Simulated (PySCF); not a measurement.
```xyz
10

C     -1.0580    -0.2952    -0.1458
C      0.3372    -0.0165     0.3533
O      0.6512     1.3502     0.3547
O      1.2212    -0.7430    -0.4587
H     -1.1426     0.0073    -1.1935
H     -1.2822    -1.3606    -0.0817
H     -1.7848     0.2610     0.4466
H      0.4422    -0.3160     1.4034
H      0.5031     1.6833    -0.5371
H      2.1127    -0.5705    -0.1413
```

Charge 0, multiplicity 1.

Q: Give the Mulliken and meta-Löwdin atomic charges from PBE0-D3(BJ)/def2-TZVP in PySCF.

A: 
| atom | Mulliken (e) | meta-Löwdin (e) |
|---|---|---|
| C1 | -0.35 | -0.37 |
| C2 | 0.16 | 0.31 |
| O3 | -0.44 | -0.54 |
| O4 | -0.43 | -0.55 |
| H5 | 0.11 | 0.12 |
| H6 | 0.13 | 0.13 |
| H7 | 0.13 | 0.13 |
| H8 | 0.08 | 0.10 |
| H9 | 0.30 | 0.33 |
| H10 | 0.31 | 0.34 |
